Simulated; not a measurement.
Gas-phase electronic energies from the program, PBE0-D4/def2-TZVP geometries. CCSD(T)/CBS is the MP2 limit (def2-TZVPP, def2-QZVPP) plus CCSD(T) − MP2 in def2-TZVPP, frozen cores. This one scheme is used for every species. DFT in def2-TZVPP. For Sc outer-core shells are correlated without core-valence functions, which leaves a few kJ/mol of doubt a bond. Scalar relativity is left out up to krypton. One conformer a species, not always the lowest.

`[NH2][Sc]([Cl])[Cl]` + CH₄ → `[CH3][Sc]([Cl])[Cl]` + NH₃  (formal exchange of groups at the Sc–N bond)

`[NH2][Sc]([Cl])[Cl]`:

Cartesian coordinates in Å:
```
N -0.056 -0.333 1.060
Sc 0.042 0.248 -0.789
Cl 0.497 2.476 -1.134
Cl -0.311 -1.370 -2.385
H 0.075 0.255 1.874
H -0.248 -1.276 1.375
```

CH₄:

```xyz
5

C     0.000    0.000    0.000
H    -0.846   -0.602   -0.331
H    -0.210    0.410    0.988
H     0.163    0.815   -0.704
H     0.893   -0.623    0.048
```

`[CH3][Sc]([Cl])[Cl]`:

```xyz
7

C     0.760   -0.322    0.618
Sc   -0.822    0.363   -0.649
Cl   -2.943   -0.238   -0.022
Cl   -0.171    1.580   -2.480
H     1.586    0.398    0.662
H     0.415   -0.517    1.640
H     1.176   -1.262    0.231
```

NH₃:

Z-matrix (Å, degrees):
```
N
H 1 1.013
H 1 1.013 2 107.1
H 1 1.013 2 107.1 3 -114.5
```

```csv
species,RPA@PBE/def2-TZVPP energy (Eh)
`[NH2][Sc]([Cl])[Cl]`,-1736.00994
CH₄,-40.56347
`[CH3][Sc]([Cl])[Cl]`,-1719.92304
NH₃,-56.59828
```

Q: Work out ΔE.

A: ΔE = (-1719.92304) + (-56.59828) − (-1736.00994) − (-40.56347) = 0.05209 Eh = +136.8 kJ/mol. CCSD(T)/CBS gives +132.1 kJ/mol.

Largest T1 diagnostic among the species: 0.014.

From BLYP to BHLYP (50 % exact exchange), in def2-TZVPP and without D4, ΔE moves by −3.7 kJ/mol. At CCSD(T), def2-SVP lies +19.4 kJ/mol from the extrapolated value and def2-TZVPP +5.4 kJ/mol. Leaving LDA and LC-ωPBE aside and taking each functional with its dispersion term where it has one, the values, not all of them listed here, spread over 10.0 kJ/mol, from HSE06-D4 to BLYP-D4.

Wall times of runs on species here (4 to 7 atoms): BLYP-D4/def2-TZVPP single point (4 runs), 0.25 to 2.8 s each on 2 to 4 threads; CCSD(T)/def2-SVP single point (4 runs), 0.2 to 3.9 s each on 2 to 4 threads; HSE06-D4/def2-TZVPP single point, 4.5 s on 2 threads; CCSD(T)/def2-QZVPP single point (2 runs), 4.8 to 10 s each on 2 threads; MP2/def2-QZVPP single point (2 runs), 11 to 15 s each on 2 to 4 threads; PBE0-D4/def2-TZVP vibrational analysis (4 runs), 1.7 s to 1.9 min each on 2 to 4 threads. They ran on AMD EPYC 7R13 or Arm Neoverse V2 (where recorded). Some hosts were shared with other jobs. The program was a development build.
